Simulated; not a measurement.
Starting geometry of a relaxation: WO2Cl2, start shape: square planar, trans Cl/O, Cl/O.

```xyz
5

W     -0.1154    -0.1154     0.0000
Cl     2.4748    -0.1154     0.0000
Cl    -0.1154     2.4748     0.0000
O     -2.1286    -0.1154     0.0000
O     -0.1154    -2.1286     0.0000
```
Charge 0, spin multiplicity 1.

Q: Where does a relaxation with B3LYP (VWN5)/def2-TZVP with def2 ECPs, restricted as run take it?

A: After 6 energy evaluations the energy has fallen by 90.8 kcal/mol and the intended bonds are there, in a shape that is four-coordinate with largest angles of 172° and 172°, trans Cl/O, Cl/O. The end point (C2v): saddle of order 2, 261i, 75i cm⁻¹. The lowest imaginary mode moves mainly O4, O5.
Pushed off the saddle, the structure relaxes by a further 94.9 kcal/mol and now the bonds are those of the previous point, in a shape that is tetrahedral (now against before: Cl–W 2.27 against 2.41 Å; sorted bond angles differing by up to 63°). The end point (C2v): minimum.

Final distances W1–Cl2 2.273 Å, W1–Cl3 2.273 Å, W1–O4 1.705 Å, W1–O5 1.705 Å; angles at W1 107, 109, 109, 109, 109, 113°.

Spin–orbit coupling is left out, which matters for heavy atoms. Bonds are judged by distance (1.2 times the sum of covalent radii, 1.32 for bridging hydrogen, 1.5 where pieces are held stiffly; atoms across a flat four-ring of two O, N, S or halogen bridges, and doubly bridged s-block atoms, are not joined).
